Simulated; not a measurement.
Reactions of C2H5AlGe, SMILES `[GeH3][Al]1[CH]=[CH]1`.

Computed with an electronic-structure code on PBE0-D4/def2-TZVP structures; ΔE is electronic, products minus reactants. CBS: MP2 limit from def2 TZ/QZ plus the TZ coupled-cluster correction, frozen cores. This one scheme is used for every species, atoms too. DFT in def2-TZVPP. B3LYP here is the variant with VWN-RPA as its local correlation; programs differ in this. No spin–orbit coupling; open shells (•) take unrestricted orbitals. Spin–orbit coupling would lower the free atoms: a little for Al, C; clearly for Ge. For Ge outer-core shells are correlated without core-valence functions, so the limit isn't a true one: a few kJ/mol of doubt a bond, and 10 to 20 or more in all where bonds break to atoms. Scalar relativity is left out up to krypton. Each species was taken in one conformer, which may not be the lowest. Close contacts that the SMILES don't draw, and that count in the energies: Al···Cl 2.78 Å in `Cl[CH2][Al]1[CH]=[CH]1`.

```tsv
reaction	B3LYP-D4 (kcal/mol)	ωB97X-V (kcal/mol)	r2SCAN-D4 (kcal/mol)	B2PLYP (kcal/mol)	CCSD(T)/CBS(def2) (kcal/mol)
`[GeH3][Al]1[CH]=[CH]1` + `CNBCl` → `CN[BH][GeH3]` + `[Cl][Al]1[CH]=[CH]1`	-3.4	-3.8	-3.1	-3.3	-4.8
`[GeH3][Al]1[CH]=[CH]1` → Al• + 2 C• + Ge• + 5 H•	698.1	705.2	707.9	693.0	703.2
`[GeH3][Al]1[CH]=[CH]1` + CH₄ → `[CH3][Al]1[CH]=[CH]1` + GeH₄	10.0	8.9	10.2	9.6	10.1
`[GeH3][Al]1[CH]=[CH]1` + `CB(C)Cl` → `[CH3][Al]1[CH]=[CH]1` + `C[B](Cl)[GeH3]`	13.1	12.9	13.6	13.2	12.7
`[GeH3][Al]1[CH]=[CH]1` + `CCl` → `Cl[CH2][Al]1[CH]=[CH]1` + GeH₄	11.6	11.1	11.6	11.7	11.8
`[GeH3][Al]1[CH]=[CH]1` + `C=C(S)Cl` → `C=[C](S)[GeH3]` + `[Cl][Al]1[CH]=[CH]1`	-37.4	-38.5	-37.4	-38.8	-39.8
`[GeH3][Al]1[CH]=[CH]1` + `FCS` → `[F][Al]1[CH]=[CH]1` + `S[CH2][GeH3]`	-42.9	-43.5	-42.6	-45.0	-47.1
`[GeH3][Al]1[CH]=[CH]1` + H–F → `[F][Al]1[CH]=[CH]1` + GeH₄	-30.5	-31.1	-30.2	-31.8	-29.6
`[GeH3][Al]1[CH]=[CH]1` + HCl → `[Cl][Al]1[CH]=[CH]1` + GeH₄	-26.6	-27.5	-26.9	-27.5	-26.6
```

Largest T1 diagnostic: 0.018, for Al•.

Wall-clock times of runs on species here (2 to 12 atoms): PBE0-D4/def2-TZVPP single point (18 runs), 0.15 to 5 s each; B3LYP-D4/def2-TZVPP single point (18 runs), 0.25 to 7.5 s each; r2SCAN-D4/def2-TZVPP single point (18 runs), 0.5 to 8 s each; PBE0-D4/def2-TZVP relaxation (18 runs), 0.65 s to 2.6 min each; CCSD(T)/def2-TZVPP single point (18 runs), 0.25 s to 2.7 min each; PBE0-D4/def2-TZVP vibrational analysis (16 runs), 1.2 s to 3.7 min each. They ran on 2 to 4 threads of various Arm Neoverse and Intel Xeon processors (where recorded). Some hosts were shared, and the program was a development build.
